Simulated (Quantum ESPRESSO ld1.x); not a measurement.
Values are calculated unless marked as measured or tabulated.
The aim is the polonium ion Po3+ in [Hg] 6p1. What will ld1.x (Quantum ESPRESSO 7.5) do with this input?

```
 &input
    zed=84.0,
    iswitch=1,
    rel=0,
    dft='PW',
    config='[Hg] 6p1 6p1',
    prefix='ld1',
    max_out_wfc=37,
    file_charge='ld1.rho',
 /
```

Answer. Refused. The program stops in el_config with "wavefunction 6P found too many times": a shell may stand twice only as spin up and down (lsd = 1) or as its two j (rel = 2, l > 0), within their capacities.

Output (excerpt):

```
     Program LD1 v.7.5 starts

 %%%%%%%%%%%%%%%%%%%%%%%%%%%%%%%%%%%%%%%%%%%%%%%%%%%%%%%%%%%%%%%%%%%%%%%%%%%%%%
     Error in routine el_config (16):
     wavefunction 6P found too many times
 %%%%%%%%%%%%%%%%%%%%%%%%%%%%%%%%%%%%%%%%%%%%%%%%%%%%%%%%%%%%%%%%%%%%%%%%%%%%%%

     stopping ...
```

Run on one thread of a shared host, so times are rough (Intel(R) Xeon(R) Processor @ 2.60GHz): 0.49 s of CPU time, 0.52 s wall.
